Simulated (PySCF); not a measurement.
Isomers of C6H10OSSi.

All values: PBE0/pcSseg-1 (PySCF) at GFN2-xTB geometries, gas phase, one conformer each.

(1) Rank by LUMO energy, lowest first.
A. `[CH2:1]=[C:2]1[SiH2:3][S:4][C:5]([CH3:6])([CH3:7])[C:8]1=[O:9]` with C1–C2–Si3–S4 179°, C2–Si3–S4–C5 -15°, Si3–S4–C5–C6 -87°, S4–C5–C8–O9 146°
B. `[CH3:1][C:2]1([CH3:3])[S:4][SiH2:5][CH:6]=[CH:7][C:8]1=[O:9]` with C1–C2–S4–Si5 -66°, C2–S4–Si5–C6 -22°, S4–Si5–C6–C7 -5°, C6–C7–C8–O9 -135°
C. `[CH3:1][C@@:2]1([CH:3]=[O:4])[CH2:5][CH:6]=[CH:7][SiH2:8][S:9]1` with C1–C2–C3–O4 139°, C1–C2–C5–C6 -179°, C2–C5–C6–C7 -29°, C6–C7–Si8–S9 -9°, C7–Si8–S9–C2 32°
D. `[CH2:1]=[CH:2]/[CH:3]=[CH:4]/[Si@H:5]1[O:6][CH2:7][CH2:8][S:9]1` with C1–C2–C3–C4 179°, C3–C4–Si5–O6 144°, C4–Si5–O6–C7 138°, Si5–O6–C7–C8 -40°, O6–C7–C8–S9 44°, C7–C8–S9–Si5 -27°
E. `[CH2:1]=[CH:2][Si@@H:3]1[CH2:4][C@:5]([CH3:6])([CH:7]=[O:8])[S:9]1` with C1–C2–Si3–C4 35°, C4–C5–C7–O8 -8°

(2) Rank by the highest IAO charge on any atom, highest value first.
A. `[CH3:1][C:2]1([CH3:3])[S:4][SiH2:5][CH:6]=[CH:7][C:8]1=[O:9]` with C1–C2–S4–Si5 -66°, C2–S4–Si5–C6 -22°, S4–Si5–C6–C7 -5°, C6–C7–C8–O9 -135°
B. `[CH2:1]=[CH:2][Si@@H:3]1[CH2:4][C@:5]([CH3:6])([CH:7]=[O:8])[S:9]1` with C1–C2–Si3–C4 35°, C4–C5–C7–O8 -8°
C. `[CH3:1][C:2](=[S:3])[C@@H:4]1[O:5][CH:6]=[CH:7][Si@H:8]1[CH3:9]` with C1–C2–C4–O5 26°
D. `[CH2:1]=[CH:2]/[CH:3]=[CH:4]/[Si@H:5]1[O:6][CH2:7][CH2:8][S:9]1` with C1–C2–C3–C4 179°, C3–C4–Si5–O6 144°, C4–Si5–O6–C7 138°, Si5–O6–C7–C8 -40°, O6–C7–C8–S9 44°, C7–C8–S9–Si5 -27°
E. `[CH2:1]=[C:2]([C:3]#[C:4][SiH2:5][CH3:6])[S@@:7]([CH3:8])=[O:9]` with C1–C2–S7–C8 -113°

(3) Rank by the lowest Hirshfeld charge on any atom, highest value first.
A. `[CH2:1]=[C:2]([C:3]#[C:4][SiH2:5][CH3:6])[S@@:7]([CH3:8])=[O:9]` with C1–C2–S7–C8 -113°
B. `[CH2:1]=[CH:2]/[CH:3]=[CH:4]/[Si@H:5]1[O:6][CH2:7][CH2:8][S:9]1` with C1–C2–C3–C4 179°, C3–C4–Si5–O6 144°, C4–Si5–O6–C7 138°, Si5–O6–C7–C8 -40°, O6–C7–C8–S9 44°, C7–C8–S9–Si5 -27°
C. `[CH2:1]=[C:2]1[SiH2:3][S:4][C:5]([CH3:6])([CH3:7])[C:8]1=[O:9]` with C1–C2–Si3–S4 179°, C2–Si3–S4–C5 -15°, Si3–S4–C5–C6 -87°, S4–C5–C8–O9 146°

Answers

(1) A (-2.06 eV), B (-1.87 eV), D (-1.47 eV), E (-1.24 eV), C (-0.87 eV).

(2) E (+1.112 e), D (+1.057 e), C (+0.909 e), B (+0.856 e), A (+0.687 e).

(3) C (-0.210 e), B (-0.232 e), A (-0.343 e).

All values together:

```
                    SMILES  μ (D)  HOMO (eV)  LUMO (eV)  lowest IAO charge (e)  highest IAO charge (e)  lowest Hirshfeld charge (e)  highest Hirshfeld charge (e)
      C=C/C=C/[Si@H]1OCCS1   1.13      -6.68      -1.47             -0.641 (O)             +1.057 (Si)                   -0.232 (O)                   +0.385 (Si)
    C=C1[SiH2]SC(C)(C)C1=O   2.34      -6.95      -2.06             -0.417 (C)             +0.686 (Si)                   -0.210 (O)                   +0.312 (Si)
  C[C@@]1(C=O)CC=C[SiH2]S1   1.91      -7.01      -0.87             -0.455 (C)             +0.696 (Si)                   -0.213 (O)                   +0.312 (Si)
C=C[Si@@H]1C[C@](C)(C=O)S1   2.08      -6.89      -1.24             -0.552 (C)             +0.856 (Si)                   -0.209 (O)                   +0.361 (Si)
      CC1(C)S[SiH2]C=CC1=O   3.28      -6.95      -1.87             -0.418 (C)             +0.687 (Si)                   -0.215 (O)                   +0.319 (Si)
 C=C(C#C[SiH2]C)[S@@](C)=O   3.41      -6.93      -1.52             -0.888 (O)              +1.112 (S)                   -0.343 (O)                   +0.367 (Si)
 CC(=S)[C@@H]1OC=C[Si@H]1C   3.18      -6.27      -1.80             -0.720 (C)             +0.909 (Si)                   -0.207 (C)                   +0.370 (Si)
```

Conformers: `[CH2:1]=[CH:2]/[CH:3]=[CH:4]/[Si@H:5]1[O:6][CH2:7][CH2:8][S:9]1` with C1–C2–C3–C4 179°, C3–C4–Si5–O6 144°, C4–Si5–O6–C7 138°, Si5–O6–C7–C8 -40°, O6–C7–C8–S9 44°, C7–C8–S9–Si5 -27°; `[CH2:1]=[C:2]1[SiH2:3][S:4][C:5]([CH3:6])([CH3:7])[C:8]1=[O:9]` with C1–C2–Si3–S4 179°, C2–Si3–S4–C5 -15°, Si3–S4–C5–C6 -87°, S4–C5–C8–O9 146°; `[CH3:1][C@@:2]1([CH:3]=[O:4])[CH2:5][CH:6]=[CH:7][SiH2:8][S:9]1` with C1–C2–C3–O4 139°, C1–C2–C5–C6 -179°, C2–C5–C6–C7 -29°, C6–C7–Si8–S9 -9°, C7–Si8–S9–C2 32°; `[CH2:1]=[CH:2][Si@@H:3]1[CH2:4][C@:5]([CH3:6])([CH:7]=[O:8])[S:9]1` with C1–C2–Si3–C4 35°, C4–C5–C7–O8 -8°; `[CH3:1][C:2]1([CH3:3])[S:4][SiH2:5][CH:6]=[CH:7][C:8]1=[O:9]` with C1–C2–S4–Si5 -66°, C2–S4–Si5–C6 -22°, S4–Si5–C6–C7 -5°, C6–C7–C8–O9 -135°; `[CH2:1]=[C:2]([C:3]#[C:4][SiH2:5][CH3:6])[S@@:7]([CH3:8])=[O:9]` with C1–C2–S7–C8 -113°; `[CH3:1][C:2](=[S:3])[C@@H:4]1[O:5][CH:6]=[CH:7][Si@H:8]1[CH3:9]` with C1–C2–C4–O5 26°.

Cost: 7 timed runs behind this (PBE0/pcSseg-1 NMR shielding; inputs of 19 atoms) took 44 s to 3 min of wall time each (median 91 s), on one thread of various AMD EPYC, Arm Neoverse and Intel Xeon processors. The hosts were shared, so the times are rough.
